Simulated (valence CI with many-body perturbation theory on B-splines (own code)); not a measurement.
# Valence orbitals of Bk XVII

Calculated by relativistic CI+MBPT: three valence electrons over a frozen Dirac-Fock core [Xe] 4f14 5d10, radial functions for each j: 7 s, 7 p, 7 d, 7 f, 4 g, 2 h, with the one-electron correlation potential Σ1, the two-electron term Σ2, the three-electron term Σ3, Breit, model QED; selected CI, second order for the rest, scaled by the run's own slope (own B-spline code, finite nucleus).

No measured spectrum was set against this ion. As an estimate, terms of the open shell hold to a few per cent of their energy, and close levels can change places; configurations with another count of f electrons can be misplaced by thousands of cm⁻¹. The lowest computed level is not the ground level that NIST lists (2F°5/2, for many ions itself from theory).

These are the spectroscopic orbitals of the CI (the correlating ones are not listed), shaped by the core and the other valence electrons. h is the expectation value of the core's Dirac-Fock operator, without the valence repulsion; Σ1 is computed up to l = 3 at one energy for each symmetry, that of its lowest orbital but kept below the first core excitation, so for empty shells it is not the orbital's own correlation shift; Breit and QED include the response of the core.

| Orbital | h (hartree) | Σ1 (cm⁻¹) | Breit (cm⁻¹) | QED (cm⁻¹) | ⟨r⟩ (bohr) |
| --- | --- | --- | --- | --- | --- |
| 6s1/2 | -13.253 | -23187 | 2269 | 2219 | 1.137 |
| 7s1/2 | -8.0468 | -7221 | 1062 | 1002 | 1.865 |
| 8s1/2 | -5.442 | -3302 | 553 | 526 | 2.779 |
| 6p1/2 | -12.147 | -22577 | 3590 | 245 | 1.192 |
| 7p1/2 | -7.5019 | -6982 | 1614 | 107 | 1.967 |
| 8p1/2 | -5.1342 | -3325 | 870 | 58.9 | 2.906 |
| 6p3/2 | -11.18 | -19447 | 1499 | 319 | 1.302 |
| 7p3/2 | -7.0422 | -6417 | 713 | 150 | 2.100 |
| 8p3/2 | -4.8742 | -3128 | 473 | 84.2 | 3.066 |
| 6d3/2 | -9.5273 | -13842 | 936 | -112 | 1.448 |
| 7d3/2 | -6.1908 | -5371 | 480 | -55.0 | 2.307 |
| 8d3/2 | -4.3741 | -2813 | 283 | -31.9 | 3.335 |
| 6d5/2 | -9.3606 | -12851 | 499 | -40.4 | 1.477 |
| 7d5/2 | -6.1053 | -5107 | 262 | -19.5 | 2.342 |
| 8d5/2 | -4.3237 | -2699 | 162 | -11.2 | 3.377 |
| 5f5/2 | -12.365 | -21257 | -223 | -324 | 0.8907 |
| 6f5/2 | -7.4106 | -7848 | 24.5 | -106 | 1.734 |
| 5f7/2 | -12.277 | -20273 | -776 | -247 | 0.9012 |
| 6f7/2 | -7.3695 | -7738 | -175 | -77.7 | 1.746 |
| 5g7/2 | -7.9235 |  | -434 | -60.0 | 1.259 |
| 5g9/2 | -7.9258 |  | -514 | -53.9 | 1.260 |

Among the shells of the start configuration 5f1 6s2, Σ1 is largest in size for 6s1/2, where it is 0.80 % of h.

Lowest root of each symmetry, sizes in configuration state functions:

| J | Parity | Roots | Reference | Variational | Second order | Change by selected CI (cm⁻¹) | Change by second order (cm⁻¹) |
| --- | --- | --- | --- | --- | --- | --- | --- |
| 1/2 | even | 8 | 76 | 5630 | 12257 | -1587 | -1 |
| 3/2 | even | 13 | 129 | 9699 | 22319 | -1940 | -1 |
| 5/2 | even | 15 | 157 | 11837 | 27440 | -1431 | 0 |
| 7/2 | even | 12 | 152 | 11428 | 29382 | -1622 | -1 |
| 9/2 | even | 9 | 129 | 10007 | 27855 | -1818 | -2 |
| 11/2 | even | 5 | 91 | 7436 | 16379 | -1660 | -1 |
| 13/2 | even | 3 | 60 | 5130 | 12851 | -1717 | -1 |
| 1/2 | odd | 13 | 60 | 6384 | 10299 | -2301 | 0 |
| 3/2 | odd | 26 | 108 | 11232 | 20010 | -2257 | -1 |
| 5/2 | odd | 30 | 126 | 14156 | 24051 | -2288 | -1 |
| 7/2 | odd | 29 | 123 | 13979 | 25723 | -2301 | -1 |
| 9/2 | odd | 24 | 98 | 12429 | 25939 | -2084 | -1 |
| 11/2 | odd | 16 | 67 | 9085 | 23064 | -2150 | -1 |
| 13/2 | odd | 9 | 37 | 6161 | 16329 | -2231 | -1 |
| 15/2 | odd | 5 | 20 | 3281 | 13031 | -2332 | -1 |
| 17/2 | odd | 1 | 7 | 1204 | 7030 | -3297 | -3 |

Timing: the calculation behind this took 2.3 min (wall time) on one thread of Intel Xeon at 2.3 GHz. The host was shared with other jobs, which can slow a run.
